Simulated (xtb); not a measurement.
Harmonic IR lines of one isomer of C₁₀H₇Cl, unscaled. Method: GFN2-xTB run with xtb.

```csv
wavenumber (cm⁻¹),relative intensity
737,8.7
784,12
880,9.5
1069,5.0
1093,3.4
1187,4.7
1246,6.9
1331,16
1385,9.6
1439,100
1535,6.5
1586,15
3039,9.2
3056,24
3063,15
3157,8.0
```

Problem. Which structure gives these lines?
A) `Clc1cc2cccccc-2c1`
B) `Clc1ccc2cccccc1-2`
C) `Clc1ccccc2cccc1-2`

Solution. A, `Clc1cc2cccccc-2c1`
